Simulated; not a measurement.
Calculated with an electronic-structure code (gas phase, PBE0-D4/def2-TZVP geometries, no zero-point term in ΔE). CCSD(T)/CBS is the MP2 limit (def2-TZVPP, def2-QZVPP) plus CCSD(T) − MP2 in def2-TZVPP, frozen cores. DFT in def2-TZVPP. B3LYP here is the variant with VWN-RPA as its local correlation; programs differ in this. For Li outer-core shells are correlated without core-valence functions, which leaves a few kJ/mol of doubt a bond. Each species was taken in one conformer, which may not be the lowest.

Consider the substitution at a C–O bond: `[Li][O]C` + `CO[SiH](F)S` → `CO[SiH](F)SC` + `[Li][OH]`.

```tsv
level	ΔE (kJ/mol)	difference from CCSD(T)/CBS
PBE-D4	-42.9	6.4
r2SCAN-D4	-42.4	6.9
ωB97X-V	-41.2	8.1
ωB97M-V	-43.3	6.0
B2PLYP	-39.6	9.7
PBE0	-39.1	10.2
B3LYP	-34.1	15.2
HF/def2-TZVPP	-28.7	20.6
MP2/def2-TZVPP	-49.6	-0.3
SCS-MP2/def2-TZVPP	-43.9	5.4
CCSD(T)/def2-TZVPP	-41.5	7.8
HF/def2-QZVPP	-28.3	21.0
MP2/def2-QZVPP	-54.0	-4.7
HF/CBS(def2)	-28.2	21.1
MP2/CBS(def2)	-57.4	-8.1
CCSD/CBS(def2)	-47.2	2.1
CCSD(T)/CBS	-49.3	0
```

Largest T1 diagnostic among the species: 0.013.

In def2-TZVPP, CCSD(T) changes the Hartree–Fock value by −12.8 kJ/mol (the triples alone add −2.1 kJ/mol) and MP2 changes it by −20.9 kJ/mol. The D4 term adds −7.2 kJ/mol with B3LYP and −4.0 kJ/mol with PBE0; it sums over pairs of atoms, weighted by their polarisabilities, and B3LYP, whose exchange is more repulsive, gets the larger term.

CCSD(T)/CBS has its own doubt, a few kJ/mol and more with outer-core shells, so smaller differences from it don't rank the levels.

Wall times of runs on species here (3 to 13 atoms): PBE-D4/def2-TZVPP single point (4 runs), 0.71 to 3.8 s each on 2 to 4 threads, plus one NVIDIA H100 GPU for one of the runs; CCSD(T)/def2-QZVPP single point (2 runs), 3.2 to 78 s each on 2 threads. They ran on AMD EPYC 7R13 or Intel Xeon at 2.8 GHz (where recorded). Some hosts and some GPUs were shared with other jobs. The program was a development build.
